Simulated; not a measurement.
Results of a calculation; reference values are marked as such.
Initial-state core-level shifts of the americium ion Am+ when its valence configuration changes from [Rn] 5f7 7s1. Level of theory: Dirac Kohn-Sham, BLYP, spin-unpolarised, spherical densities, finite nucleus; open shells fill j = l - 1/2 first; Fermi nuclear charge, rms radius 5.9048 fm (a radial shooting solver on a logarithmic mesh with Libxc functionals). Shifts are changes of the shell-averaged eigenvalues in eV (positive: less bound); the change of the density at the nucleus, which sets a Mossbauer isomer shift, is in e/bohr^3, on a base of 7.885e+06.

| valence | 1s | 4p | 4f | 5s | density at nucleus |
|---|---|---|---|---|---|
| 5f6 7s2 | -5.482 | -6.020 | -6.048 | -5.989 | +388.9 |
| 5f6 6d1 7s1 | -4.054 | -4.561 | -4.590 | -4.526 | +120.5 |
| 5f8 | +4.112 | +4.513 | +4.533 | +4.535 | -280.9 |
| 5f7 6d1 | +1.027 | +1.048 | +1.046 | +1.059 | -210.2 |
| 5f7 6d0.5 7p0.5 | +0.036 | +0.054 | +0.053 | +0.058 | -202.4 |
| 5f6 7s1.5 7p0.5 | -5.993 | -6.529 | -6.557 | -6.497 | +285.6 |
| 5f7 7p1 | -1.013 | -0.999 | -0.998 | -1.000 | -191.1 |
| 5f7 7s0.5 7p0.5 | -0.512 | -0.505 | -0.505 | -0.506 | -93.7 |
| 5f7 6d0.5 7s0.5 | +0.539 | +0.549 | +0.549 | +0.555 | -108.9 |

Time and hardware: 10 timed runs behind this took 0.19 to 0.22 s of wall time each (median 0.21 s), on one thread (processor not recorded).
